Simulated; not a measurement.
`O=C=C=C[SiH3]` + CH₃NH₂ → `CN[SiH3]` + `C=C=C=O` at 700 K and 1 bar (ligand exchange at the Si–C bond).

Calculated with an electronic-structure code (gas phase, PBE0-D4/def2-TZVP geometries, no zero-point term in ΔE). CCSD(T)/CBS adds triple-zeta CCSD(T) − MP2 to the extrapolated MP2 energy (def2 sets, frozen cores).

```
        species  CCSD(T)/CBS energy (Eh)  H − E (kJ/mol)  S (J/(mol·K))
`O=C=C=C[SiH3]`               -480.71546           210.1          439.8
         CH₃NH₂                -95.75281           207.6          296.6
     `CN[SiH3]`               -386.04948           271.2          396.1
      `C=C=C=O`               -190.43553           144.2          340.0
```

H − E and S are ideal-gas, rigid-rotor, harmonic terms from PBE0-D4/def2-TZVP, for one conformer and one mirror image of each species. 1 Eh = 2625.50 kJ/mol, R = 8.31446 J/(mol·K).

Q: By hand: ΔE, ΔH, ΔS and ΔG.

A: ΔE = (-386.04948) + (-190.43553) − (-480.71546) − (-95.75281) = -0.01674 Eh = -44.0 kJ/mol. Δ(H − E) = 271.2 + 144.2 − 210.1 − 207.6 = -2.3, so ΔH = -46.3 kJ/mol. ΔS = 396.1 + 340.0 − 439.8 − 296.6 = -0.3 J/(mol·K). ΔG = -46.3 − 700 × (-0.3)/1000 = -46.1 kJ/mol.

Q: By hand: the equilibrium constant, and the temperature at which ΔG would vanish if ΔH and ΔS stayed fixed.

A: log₁₀ K = −ΔG/(RT ln 10) = 3.4. ΔG = 0 at ΔH/ΔS = 154333 K, far beyond where these terms or the molecules hold.

The number of gas molecules stays the same, so ΔS is small and ΔH decides. A doubt of 5 kJ/mol in ΔE shifts log₁₀ K by 0.4 here. Other conformers and mirror images would add mixing entropy, several J/(mol·K) or more a flexible species. These are equilibria of isolated gas molecules and say nothing of rates. Largest T1 diagnostic: 0.018 (customary marks: 0.02 for closed shells, 0.045 for open ones).

Wall times of runs on species here (6 to 10 atoms): PBE0-D4/def2-TZVP relaxation (4 runs), 4.4 to 37 s each; PBE0-D4/def2-TZVP vibrational analysis (4 runs), 25 s to 2.8 min each. They ran on 2 threads of AMD EPYC 7R32 or Arm Neoverse V2 (where recorded). Some hosts were shared, so the times are rough. The program was a development build.
